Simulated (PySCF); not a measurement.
Magnetic shielding above rings: a mixed set.

Definitions: NICS(0) = −σiso at the ring centroid; NICS(1) = −σiso and NICS(1)zz = −σzz at ±1 Å along the ring normal z. Level: GIAO PBE0/pcSseg-1 (PySCF, non-relativistic, gas phase) on the PBE0-D3(BJ)/def2-SVP geometries, one conformer each. Spin–orbit coupling is left out although an atom past zinc is present. Atom numbers follow the mapped SMILES.

**Question.** Order these rings by mean NICS(1)zz, lowest (most negative) first (ppm).
A. ring Ge2–C3–C4–C5–C6–C7 in `[PH2:1][GeH:2]1[CH2:3][CH2:4][CH2:5][CH2:6][CH2:7]1`
B. ring C4–C5–Si6–N7–Si8 in `[CH3:1][B:2]([CH3:3])[C@H:4]1[CH2:5][SiH2:6][NH:7][SiH2:8]1`
C. ring C2–C3–C4–C5–C9–C10 in `[F:1][c:2]1[cH:3][cH:4][c:5]([CH:6]2[CH2:7][CH2:8]2)[cH:9][cH:10]1`
D. ring C4–C5–C6–C7–C8–C9 in `[BH2:1][CH2:2][BH:3][c:4]1[cH:5][cH:6][cH:7][cH:8][cH:9]1`

**Answer.** D (-27.8), C (-26.5), B (-1.3), A (4.7).

```json
{"SMILES": "BCBc1ccccc1", "ring": "6-membered carbocycle; formal bonds all aromatic", "NICS(0)": "-7.4", "NICS(1)": "-11.1", "NICS(1)zz": "-27.8", "HOMA": "0.96", "rms pucker (Å)": "0.00", "ring atoms with four or more neighbours": "0"}
{"SMILES": "Fc1ccc(C2CC2)cc1", "ring": "6-membered carbocycle; formal bonds all aromatic", "NICS(0)": "-10.0", "NICS(1)": "-11.2", "NICS(1)zz": "-26.5", "HOMA": "0.98", "rms pucker (Å)": "0.00", "ring atoms with four or more neighbours": "0"}
{"SMILES": "CB(C)[C@H]1C[SiH2]N[SiH2]1", "ring": "5-membered ring with N and 2 Si; formal bonds all single", "NICS(0)": "-5.8", "NICS(1)": "-3.1", "NICS(1)zz": "-1.3", "HOMA": "–", "rms pucker (Å)": "0.16", "ring atoms with four or more neighbours": "4"}
{"SMILES": "[PH2][GeH]1[CH2]CCC[CH2]1", "ring": "6-membered ring with Ge; formal bonds all single", "NICS(0)": "-1.7", "NICS(1)": "-1.6", "NICS(1)zz": "4.7", "HOMA": "–", "rms pucker (Å)": "0.24", "ring atoms with four or more neighbours": "6"}
```

NICS(0) gives another order. The isotropic NICS(1) gives another order. HOMA uses Krygowski's 1993 parameters; it is left out where a ring has a four-coordinate atom, a triple bond, no multiple bond or a kind of bond without parameters. NICS(1) and NICS(1)zz are means over the two faces.

Run times: 4 timed runs behind this (PBE0/pcSseg-1 NMR shielding; inputs of 19 to 22 atoms) took 32 s to 3.1 min of wall time each, on one thread of various Arm Neoverse and Intel Xeon processors. The hosts were shared, so the times are rough.
